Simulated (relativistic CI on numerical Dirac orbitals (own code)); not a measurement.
**Am⁹²⁺: computed level list**

Method of calculation: Dirac-Coulomb-Breit CI, separate exchange-only KLI orbitals for each configuration, model QED (radiative potential, 1s self-energy scaled to tabulated hydrogen-like ionisation energies), unscaled Slater integrals (own radial code, finite nucleus).

Configuration list (outside the closed core 1s2): 2s, 2p, 3s, 3p, 3d, 4s, 4p, 4d, 4f, 5s, 5p, 5d, 5f, 5g. Levels of other configurations are missing.

The lowest level is 2s 2S_1/2, with 100 % of that term; Hund's rules for 2s give 2S with J = 1/2, in agreement.

| No. | Configuration | Term | J | E (eV) | % | Next component (%) | Landé g |
| --- | --- | --- | --- | --- | --- | --- | --- |
| 1 | 2s | 2S | 1/2 | 0.0 | 100 |  | 1.909 |
| 2 | 2p | 2P° | 1/2 | 299.5 | 100 |  | 0.573 |
| 3 | 2p | 2P° | 3/2 | 5199.6 | 100 |  | 1.271 |
| 4 | 3s | 2S | 1/2 | 20382.8 | 100 |  | 1.962 |
| 5 | 3p | 2P° | 1/2 | 20459.4 | 100 |  | 0.626 |
| 6 | 3p | 2P° | 3/2 | 21925.0 | 100 |  | 1.305 |
| 7 | 3d | 2D | 3/2 | 21935.3 | 100 |  | 0.771 |
| 8 | 3d | 2D | 5/2 | 22299.6 | 100 |  | 1.174 |
| 9 | 4s | 2S | 1/2 | 27264.1 | 100 |  | 1.980 |
| 10 | 4p | 2P° | 1/2 | 27294.2 | 100 |  | 0.644 |
| 11 | 4p | 2P° | 3/2 | 27904.7 | 100 |  | 1.318 |
| 12 | 4d | 2D | 3/2 | 27909.2 | 100 |  | 0.784 |
| 13 | 4f | 2F° | 5/2 | 28064.3 | 100 |  | 0.842 |
| 14 | 4d | 2D | 5/2 | 28064.4 | 100 |  | 1.185 |
| 15 | 4f | 2F° | 7/2 | 28137.7 | 100 |  | 1.128 |
| 16 | 5s | 2S | 1/2 | 30352.1 | 100 |  | 1.988 |
| 17 | 5p | 2P° | 1/2 | 30366.9 | 100 |  | 0.652 |
| 18 | 5p | 2P° | 3/2 | 30675.4 | 100 |  | 1.324 |
| 19 | 5d | 2D | 3/2 | 30677.7 | 100 |  | 0.789 |
| 20 | 5f | 2F° | 5/2 | 30757.2 | 100 |  | 0.847 |
| 21 | 5d | 2D | 5/2 | 30757.3 | 100 |  | 1.191 |
| 22 | 5g | 2G | 7/2 | 30795.0 | 100 |  | 0.879 |
| 23 | 5f | 2F° | 7/2 | 30795.0 | 100 |  | 1.134 |
| 24 | 5g | 2G | 9/2 | 30817.2 | 100 |  | 1.102 |

Energies count from the lowest computed level; ° marks odd parity.

The mean weight of the leading LS term, summed over parents, in these 24 levels is 100 %, and that of the leading jj configuration (from the same eigenvectors) 100 %.

At this charge energies of transitions that change n are usually good to better than 1 %, and those within a shell (Δn = 0) to a few per cent.

Cost: the run behind this took 0.7 s of wall time on one thread (processor not recorded).
